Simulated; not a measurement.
Neutral indium, 49 electrons, occupied as [Kr] 4d8 5s2 5p1 4f2 (not the ground configuration). Method: scalar-relativistic Kohn-Sham, PBE, spin-unpolarised, spherical densities, finite nucleus; Fermi nuclear charge, rms radius 4.6156 fm; computed with a radial shooting solver on a logarithmic mesh with Libxc functionals.

Radial electron density D(r) = 4 pi r^2 rho(r):

```
   r/bohr * D(r) (the largest magnitude, 80.3, reaches the edge; | marks zero)
 0.003253 |      *
 0.003848 |        *
 0.004552 |           *
 0.005342 |              *
 0.006319 |                 *
 0.007475 |                      *
 0.008772 |                          *
  0.01038 |                              *
  0.01227 |                                   *
   0.0144 |                                      *
  0.01704 |                                         *
     0.02 |                                          *
  0.02365 |                                          *
  0.02798 |                                        *
  0.03284 |                                      *
  0.03884 |                                    *
  0.04595 |                                     *
  0.05392 |                                        *
  0.06379 |                                             *
  0.07546 |                                                   *
  0.08855 |                                                      *
   0.1047 |                                                     *
   0.1229 |                                               *
   0.1454 |                                        *
    0.172 |                                     *
   0.2019 |                                      *
   0.2388 |                                          *
   0.2825 |                                            *
   0.3315 |                                       *
   0.3921 |                            *
   0.4601 |                  *
   0.5443 |             *
   0.6439 |            *
   0.7556 |              *
   0.8939 |             *
    1.057 |          *
    1.241 |      *
    1.468 |   *
    1.736 |  *
    2.038 | *
     2.41 |*
    2.829 |*
    3.346 *
    3.958 *
    4.645 *
    5.495 *
      6.5 *
    7.628 *
    9.023 *
    10.67 *
    12.53 *
    14.82 *
    17.39 *
    20.57 *
    24.33 *
    28.55 *
```

D(r) has 5 maxima, at r = 0.0208, 0.0922, 0.271, 0.793, 9.17 bohr, and minima at 0.0411, 0.178, 0.594, 5.24 bohr, inside which lie 2.01, 11.16, 29.00, 47.16 electrons.

The calculation behind this took 0.14 s of wall time on one thread of Arm Neoverse V2. The host was shared, so the time is rough.
